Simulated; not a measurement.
Ce5+, configuration [Kr] 4d10 5s2 5p5.

All-electron calculation, Dirac Kohn-Sham, PBE, spin-unpolarised, spherical densities, finite nucleus; open shells fill j = l - 1/2 first; Fermi nuclear charge, rms radius 4.8771 fm. Program: a radial shooting solver on a logarithmic mesh with Libxc functionals.

Energy parts (eV):
part                      energy
total                 -241082.91
kinetic                258646.33
electron-nucleus      -584058.68
Hartree                 89990.78
exchange-correlation    -5661.34

Orbitals (lengths in bohr, moments of r in powers of bohr; <r^-3> diverges for s and p1/2):
| orbital | occ. | eigenvalue (eV) | <r^-3> | <r^2> | small-component weight |
|---|---|---|---|---|---|
| 1s1/2 | 2 | -40291.36 | - | 0.0008209 | 4.61e-02 |
| 2s1/2 | 2 | -6499.860 | - | 0.01300 | 1.00e-02 |
| 2p1/2 | 2 | -6140.272 | - | 0.009536 | 1.00e-02 |
| 2p3/2 | 4 | -5693.739 | 7086 | 0.01080 | 9.44e-03 |
| 3s1/2 | 2 | -1448.355 | - | 0.08863 | 3.07e-03 |
| 3p1/2 | 2 | -1296.059 | - | 0.08353 | 3.01e-03 |
| 3p3/2 | 4 | -1208.313 | 1430 | 0.09105 | 2.84e-03 |
| 3d3/2 | 4 | -941.9703 | 234.3 | 0.07458 | 2.72e-03 |
| 3d5/2 | 6 | -923.1360 | 213.1 | 0.07671 | 2.67e-03 |
| 4s1/2 | 2 | -340.7626 | - | 0.4548 | 9.53e-04 |
| 4p1/2 | 2 | -284.0263 | - | 0.4845 | 8.88e-04 |
| 4p3/2 | 4 | -264.9520 | 312.2 | 0.5245 | 8.35e-04 |
| 4d3/2 | 4 | -171.5875 | 42.93 | 0.6167 | 6.95e-04 |
| 4d5/2 | 6 | -168.2027 | 38.72 | 0.6321 | 6.81e-04 |
| 5s1/2 | 2 | -92.5657 | - | 2.308 | 2.41e-04 |
| 5p1/2 | 2 | -75.5964 | - | 2.737 | 2.06e-04 |
| 5p3/2 | 3 | -72.1532 | 56.54 | 2.942 | 1.93e-04 |

The highest occupied level is 5p3/2 at -72.153 eV. The density falls to 0.001 e/bohr^3 at r = 3.17 bohr. For comparison, the ionisation energy in NIST's Atomic Spectra Database is 78 eV (semi-empirical). In exact Kohn-Sham theory the highest level is minus the ionisation energy, but local and semilocal functionals leave it too shallow, through self-interaction and a potential that decays too fast; potentials with the right tail come closer. Summed over all electrons, <r^2> = 30.71 bohr^2, which gives a Langevin (diamagnetic) susceptibility term of -24.3 x 10^-6 cm^3/mol.

Beside tabulated values, note that spin-unpolarised runs miss the spin-polarisation part of the exchange energy of open shells.

Cost: the run behind this needed 0.11 s of wall time on one thread (processor not recorded).
